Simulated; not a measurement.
The numbers below are computed, except where a source is named.
Task: Coherent X-ray form factor from a spherical all-electron density. Level of theory: Dirac Kohn-Sham, PBE, spin-unpolarised, spherical densities, finite nucleus; Fermi nuclear charge, rms radius of each element as measured or else 0.836 A^(1/3) + 0.57 fm (a radial shooting solver on a logarithmic mesh with Libxc functionals).

sin(theta)/lambda (1/angstrom)  f0 (electrons)
0.05                                    52.932
0.1                                     52.728
0.15                                    52.390
0.2                                     51.923
0.25                                    51.332
0.3                                     50.623
0.4                                     48.884
0.5                                     46.781
0.6                                     44.399
0.8                                     39.155
1                                       33.833
1.25                                    27.854
1.5                                     23.107
2                                       17.245

The species is in the configuration that NIST lists as its ground one. Which atom or ion scatters so?

Result: The thorium ion Th37+, [Kr] 4d10 4f7. Extrapolating in s^2 from the first two rows gives f0(0) = 53.0, near the electron count 53; among species with that count, the fall with angle is slower the higher Z, and the table is that of Z = 90; from so few rows the species is fixed only to a neighbour or two.

The run behind this took 0.11 s of wall time on one thread (processor not recorded).
